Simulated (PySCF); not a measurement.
## Electric field gradients and quadrupole coupling constants

C7H14GeO.
Cartesian coordinates in Å at the PBE0-D3(BJ)/def2-SVP level; atoms count from 1:
```xyz
23
C7H14GeO angstrom
C     -3.4668   -0.4640   -0.1467
C     -2.4264    0.6422   -0.0941
C     -1.0849    0.1864    0.4795
C     -0.0739    1.2956    0.6019
C      1.1852    1.1581    0.1596
C      1.6312   -0.1441   -0.4624
O      2.5103   -0.8926    0.3501
C      3.8044   -0.3782    0.4284
Ge    -0.0841   -1.1242   -0.6131
H     -4.4332   -0.0940   -0.5210
H     -3.6375   -0.8980    0.8517
H     -3.1480   -1.2840   -0.8111
H     -2.2685    1.0555   -1.1059
H     -2.8125    1.4811    0.5140
H     -1.2633   -0.2429    1.4838
H     -0.3953    2.2386    1.0642
H      1.8983    1.9839    0.2649
H      2.1036    0.0416   -1.4490
H      4.4113   -1.0868    1.0100
H      4.2625   -0.2657   -0.5752
H      3.8461    0.6058    0.9334
H     -0.6169   -1.1425   -2.0612
H     -0.0170   -2.5534   -0.0552
```

Field gradients from the PBE0/pcSseg-1 density (PySCF, non-relativistic), principal values in atomic units, ordered |Vxx| ≤ |Vyy| ≤ |Vzz|:

```
atom      Vxx      Vyy     Vzz
  O7  -0.0292  -2.0259  2.0551
 Ge9  -0.0300  -0.2590  0.2889
```

Problem. Find the asymmetry η = (Vxx − Vyy)/Vzz and the couplings χ = eQV/h (234.96 MHz × Q in barn × V in au), with Q(17O) = −0.0256 b, Q(73Ge) = −0.196 b.

Solution. 
```csv
atom,environment,nucleus,η,χzz (MHz),χxx (MHz),χyy (MHz)
O7,ether oxygen,17O,0.97,-12.36,0.18,12.19
Ge9,germanium bonded to 2 C and 2 H,73Ge,0.79,-13.31,1.38,11.93
```

At O7 η is above 0.9: Vyy and Vzz are nearly equal in size and opposite in sign, so a small change could swap them and flip the sign of χzz. 

Problem. What is Vzz at Ge9 in SI units (1 au = 9.71736 × 10²¹ V/m²)?

Solution. 0.2889 au = 2.808 × 10²¹ V/m².

Were the hydrogens deuterons (Q(2H) = 0.00286 b), χzz would run from 89 kHz (H22) to 203 kHz (H17).

Geometry: PBE0-D3(BJ)/def2-SVP, one conformer, isolated molecule. The calculation is non-relativistic, for germanium too. A larger basis could move these couplings by a tenth or more.

Time and hardware: the PBE0/pcSseg-1 NMR shielding run behind this (23 atoms in its input) took 1.9 min of wall time on one thread of Arm Neoverse N1, with a peak memory of 1.3 GiB. The host was shared with other jobs, which can slow a run.
